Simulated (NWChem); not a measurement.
CH3FN2OSi; SMILES N[Si@]1(F)N=CO1

```xyz
9

N     -1.2086     1.4534    -0.2029
Si     0.0262     0.3191    -0.1133
F      1.4071     1.1348    -0.0163
N     -0.0496    -1.1489    -1.0835
C     -0.0436    -1.7317     0.0622
O      0.0171    -0.9080     1.1416
H     -1.0934     2.4166     0.0858
H     -2.1584     1.2145    -0.4570
H     -0.0859    -2.8132     0.2653
```
Atoms are numbered in this order, from 1.

Level: PBE0/def2-SVP (NWChem), optimised geometry, unscaled harmonic frequencies. 

Question: List the harmonic frequencies with IR intensities, and the thermochemistry.

Answer: 
```
frequency (cm⁻¹)  IR intensity (km/mol)
----------------  ---------------------
141                                 0.7
195                                 1.8
251                                 9.5
299                               112.9
323                                95.5
348                                 7.7
479                                49.0
565                                46.5
626                                20.3
776                                11.3
936                                64.3
991                               182.3
1015                              210.7
1016                               91.1
1166                              164.6
1308                               17.0
1525                               87.7
1632                              187.2
3166                               18.0
3640                               77.1
3747                               81.2
```

The zero-point energy is 34.5 kcal/mol, the thermal correction to the enthalpy at 298.15 K (with zero-point energy) is 39.2 kcal/mol and the heat capacity Cv is 22.5 cal/(mol K). The entropy at 298.15 K and 1 atm (symmetry number 1) is 79.4 cal/(mol K). The dipole moment is 2.83 D.

Rigid rotor and harmonic oscillator.
